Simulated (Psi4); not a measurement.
Input for Psi4:
```
memory 2 GB

molecule {
1 1
  C    -0.00695796    0.00985104   -0.11037218
  O    -0.02341240   -0.02147629    1.07634088
  O     0.09771270   -0.03387449   -1.21876599
  H    -0.55265466    0.38369998    1.80163397
}

set basis 3-21g

energy('mp4')
print_variables()
```

**Question.** Give the total energy at the level MP4/3-21G in Psi4.

**Answer.** -187.1389 Eh

**Question.** Predict the number of basis functions from MP4/3-21G.

**Answer.** 29

**Question.** Estimate the nuclear repulsion energy that MP4/3-21G returns for this input.

**Answer.** 66.1525 Eh
